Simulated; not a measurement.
Reactions of C2H7NOSi (`C=N[SiH](C)O`).

Program: an electronic-structure code. Geometries: PBE0-D4/def2-TZVP. ΔE: electronic, gas phase. CCSD(T)/CBS adds triple-zeta CCSD(T) − MP2 to the extrapolated MP2 energy (def2 sets, frozen cores). This one scheme is used for every species, atoms too. For atomizations the MP2-based limit and the directly extrapolated one differ by several kJ/mol either way, and by 10 to 25 for some Ge, Se and Sn compounds, so smaller differences from it don't rank the levels. DFT in def2-TZVPP. Open shells (•) are unrestricted, without spin–orbit coupling. Spin–orbit coupling would lower the free atoms: a little for C, O, Si. One conformer a species, not always the lowest.

| reaction | PBE0-D4 (kJ/mol) | CCSD(T)/CBS(def2) (kJ/mol) |
| --- | --- | --- |
| `C=N[SiH](C)O` + BH₃ → `B[SiH](C)N=C` + H₂O | 116 | 127 |
| `C=N[SiH](C)O` + H₂ → `C=N[SiH2]C` + H₂O | 82 | 86 |
| `C=N[SiH](C)O` + H–F → `C=N[SiH](O)F` + CH₄ | -148 | -155 |
| `C=N[SiH](C)O` + HCl → `C=N[SiH](C)Cl` + H₂O | -16 | -12 |
| `C=N[SiH](C)O` + H–F → `C=N[SiH](C)F` + H₂O | -45 | -47 |
| `C=N[SiH](C)O` → `C=N` + `C[Si]O` | 244 | 238 |
| `C=N[SiH](C)O` → `CN(C)[Si]O` | 54 | 66 |
| `C=N[SiH](C)O` → 2 C• + 7 H• + N• + O• + Si• | 4618 | 4634 |
| `C=N[SiH](C)O` + NH₃ → `C=N[SiH](N)O` + CH₄ | -62 | -66 |
| `C=N[SiH](C)O` + `OC[Si](O)(O)O` → `C[SiH](O)[Si](O)(O)O` + `C=NCO` | 78 | 91 |

Largest T1 diagnostic: 0.014, for `C[Si]O`.

Wall-clock times of runs on species here: CCSD(T)/def2-TZVPP single point (20 runs), 0.1 s to 6.7 min each. They ran on 2 to 4 threads of various AMD EPYC, Arm Neoverse and Intel Xeon processors (where recorded), plus one NVIDIA H100 GPU for one of the runs. Some shared hosts and GPUs; development build.
